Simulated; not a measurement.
U70+, configuration [Ar] 3d4 (the NIST ground configuration). Calculated with a radial shooting solver on a logarithmic mesh with Libxc functionals: Dirac Kohn-Sham, LB94 model potential, spin-unpolarised, spherical densities, finite nucleus; open shells fill j = l - 1/2 first; Fermi nuclear charge, rms radius 5.8571 fm.

Radial electron density D(r) = 4 pi r^2 rho(r):

r (bohr),D(r) (e/bohr)
0.001611,41.48
0.001787,46.87
0.001999,53.25
0.002218,59.69
0.002481,67.17
0.002753,74.56
0.003079,82.91
0.003417,90.93
0.003821,99.68
0.00424,107.7
0.004743,116.1
0.005263,123.2
0.005839,129.6
0.006531,135.2
0.007247,139.0
0.008106,141.4
0.008995,141.9
0.01006,140.6
0.01116,138.0
0.01249,134.0
0.01385,129.9
0.0155,125.9
0.0172,123.5
0.01923,123.3
0.02134,125.8
0.02387,131.6
0.02649,139.5
0.02963,149.5
0.03287,158.5
0.03677,165.4
0.0408,167.4
0.04563,163.3
0.05063,153.5
0.05618,139.2
0.06284,121.9
0.06973,107.5
0.07799,97.12
0.08654,93.89
0.0968,96.36
0.1074,101.0
0.1201,103.9
0.1333,100.9
0.1491,89.62
0.1654,73.03
0.1851,52.21
0.2053,34.00
0.2297,18.66
0.2548,9.287
0.285,3.712
0.3163,1.338
0.3538,0.3645
0.3925,0.08876
0.4391,0.01517
0.4872,0.002288

D(r) has 3 maxima, at r = 0.00878, 0.0402, 0.120 bohr, and minima at 0.0183, 0.0872 bohr, inside which lie 2.09, 11.18 electrons.

The calculation behind this took 0.14 s on one thread (processor not recorded).
